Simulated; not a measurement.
C4H7B can be A, `BC=C1CC1`, or B, `CC1=C(C)B1`.

Isolated molecules relaxed with PBE0-D4/def2-TZVP; ΔE leaves out vibrations. CCSD(T)/CBS is the MP2 limit (def2-TZVPP, def2-QZVPP) plus CCSD(T) − MP2 in def2-TZVPP, frozen cores. Functionals use def2-TZVPP. B3LYP here is the variant with VWN-RPA as its local correlation; programs differ in this.

(1) Which isomer does CCSD(T)/CBS put lower? Give the gap. (An estimate is asked.)

(2) Give E(B) − E(A) in kcal/mol with B3LYP, r2SCAN-D4, B2PLYP, ωB97M-V, B3LYP-D4, MP2/def2-TZVPP, CCSD/def2-TZVPP. (An estimate is asked.)

Largest T1 diagnostic: 0.011.

Results:

(1) Computed: B, by 25.0 kcal/mol.

(2) The calculation gave: B3LYP -24.4, r2SCAN-D4 -25.1, B2PLYP -25.0, ωB97M-V -25.8, B3LYP-D4 -24.3, MP2/def2-TZVPP -25.8, CCSD/def2-TZVPP -24.6. None reverses the order clearly.

From PBE to PBE0 (25 % exact exchange), in def2-TZVPP and without D4, E(B) − E(A) moves by −1.3 kcal/mol.

Wall times of runs on species here (12 atoms): PBE0-D4/def2-TZVPP single point (2 runs), 1.8 to 1.9 s each; CCSD(T)/def2-TZVPP single point (2 runs), 34 to 90 s each. They ran on 4 threads of Arm Neoverse V2 or Intel Xeon 6975P-C. The hosts were shared, and the program was a development build.
